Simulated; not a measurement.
Reactions of CH₈AsNSi (`CN([SiH3])[AsH2]`).

Gas-phase electronic energies from the program, PBE0-D4/def2-TZVP geometries. CCSD(T)/CBS is the MP2 limit (def2-TZVPP, def2-QZVPP) plus CCSD(T) − MP2 in def2-TZVPP, frozen cores. This one scheme is used for every species, atoms too. Open shells (•) are unrestricted, without spin–orbit coupling. Spin–orbit coupling would lower the free atoms: a little for C, Si. Bonds to As, Ga are less sure, by a few kJ/mol each and by 10 to 20 or more in all where they break to atoms, as the def2 sets lack core-valence functions. Scalar relativity is left out up to krypton. Each species was taken in one conformer, which may not be the lowest.

Task: Order these by ΔE at CCSD(T)/CBS, lowest first. (An estimate is asked.)
A. `CN([SiH3])[AsH2]` + H₂ → `[AsH3]` + `CN[SiH3]`
B. `CN([SiH3])[AsH2]` → `NC([SiH3])[AsH2]`
C. `CN([SiH3])[AsH2]` + `NC[SiH3]` → `NC([SiH3])[AsH2]` + `CN[SiH3]`
D. `CN([SiH3])[AsH2]` + `C[SiH2][GaH2]` → `[GaH2][AsH2]` + `C[SiH2]N(C)[SiH3]`
E. `CN([SiH3])[AsH2]` + `NC([SiH3])[SiH2]Cl` → `NC([SiH3])[AsH2]` + `CN([SiH3])[SiH2]Cl`
F. `CN([SiH3])[AsH2]` → As• + C• + 8 H• + N• + Si•
G. `CN([SiH3])[AsH2]` + `CC(=N)O` → `COC(C)=N` + `[SiH3]N[AsH2]`

Result: D (-143.2 kJ/mol), E (-79.0 kJ/mol), A (-48.8 kJ/mol), C (-6.0 kJ/mol), G (+4.5 kJ/mol), B (+52.2 kJ/mol), F (+3779.1 kJ/mol).

Largest T1 diagnostic: 0.013, for `CC(=N)O`.

Wall times of runs on species here: PBE0-D4/def2-TZVP vibrational analysis (10 runs), 0.15 s to 3 min each. They ran on 2 to 4 threads of various AMD EPYC and Arm Neoverse processors (where recorded), plus one NVIDIA H100 GPU for one of the runs. Some shared hosts and GPUs; development build.
